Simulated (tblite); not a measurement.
Species: C4H16B2N2.
SMILES with atom numbers: `[CH3:1][CH2:2][B@H-:3]([NH3+:4])[NH:5][B:6]([CH3:7])[CH3:8]` (hydrogens: H9, H10, H11 on C1; H12, H13 on C2; H14 on B3; H15, H16, H17 on N4; H18 on N5; H19, H20, H21 on C7; H22, H23, H24 on C8)

Structure used (GFN2-xTB), in Å, numbered top down from 1:
```
atom  x, y, z in Å
C1    -2.7130    0.0558   -0.9862
C2    -2.2102   -0.8678    0.1282
B3    -0.7418   -0.4985    0.7277
N4    -0.7861    1.1079    1.1562
N5     0.3458   -0.5594   -0.3206
B6     1.6773   -0.1949   -0.2710
C7     2.5844   -0.3500   -1.5814
C8     2.3307    0.4223    1.0563
H9    -2.9827    1.0395   -0.5990
H10   -3.6026   -0.3532   -1.4635
H11   -1.9530    0.1879   -1.7547
H12   -2.9631   -0.8850    0.9211
H13   -2.1761   -1.8851   -0.2674
H14   -0.4787   -1.0753    1.7391
H15    0.1784    1.3428    1.3707
H16   -1.3925    1.2674    1.9521
H17   -1.1021    1.6392    0.3522
H18    0.0258   -0.9375   -1.1999
H19    2.5568   -1.3697   -1.9636
H20    2.2238    0.2894   -2.3876
H21    3.6289   -0.0951   -1.4161
H22    2.3332    1.5147    1.0367
H23    1.8311    0.0971    1.9670
H24    3.3740    0.1272    1.1452
```

Computed values, GFN2-xTB/tblite, gas phase, harmonic and unscaled. Errors from tens to a few hundred cm⁻¹ against measured bands are possible. Modes of hydrogen on boron can be 10 to 20 % off. One conformer, not necessarily the lowest. The optimisation stopped once no atom felt more than 0.01 eV/Å.

Lowest wavenumbers of the output (negative numbers stand for imaginary wavenumbers):
```
mode    cm-1
  1     -79.5
  2      61.2
  3      76.1
  4     111.9
  5     134.4
  6     158.7
  7     182.2
  8     208.1
  9     247.7
 10     260.2
```

Question: Is this structure a minimum?

Answer: No. 1 mode is imaginary beyond 20i (80i cm⁻¹), so at this level the point lies at or near a first-order saddle.

Question: Which atoms move in the imaginary mode?

Answer: 80i: H19 (methyl hydrogen) 35 %, H20 (methyl hydrogen) 34 %, H21 (methyl hydrogen) 28 %. These are shares of the mass-weighted motion.

Question: What is the remedy?

Answer: Step along that mode in both directions, optimise again with tighter thresholds and repeat the frequencies. The zero-point energy of this point (132.5 kcal/mol) counts the 65 real modes alone, and thermal corrections from it aren't those of a minimum.

Cost: the GFN2-xTB harmonic vibrations run behind this (24 atoms in its input) needed 1.6 s of wall time on one thread of Arm Neoverse N1, with a peak memory of 0.18 GiB. The host was shared with other jobs.
